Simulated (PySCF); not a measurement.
Excitations are Tamm–Dancoff values on a coarser integration grid. The basis has no diffuse functions, so Rydberg states are missing or too high.

Z-matrix (Å, degrees):
```
B
H 1 1.1893
H 1 1.1893 2 123.27
C 1 1.5305 2 118.25 3 -175.33
O 4 1.2360 1 87.28 2 87.84
H 4 1.0992 5 122.37 1 179.85
```
Charge 0, spin multiplicity 1.

Q: Estimate the T1 excitation (TDA), S1 excitation (TDA) and S1–T1 gap (TDA) that TPSSh-D3(BJ)/def2-TZVP (PySCF) returns for this input.

A: 
```yaml
T1 excitation (TDA): 3.44 eV
S1 excitation (TDA): 4.20 eV
S1–T1 gap (TDA): 0.75 eV
```
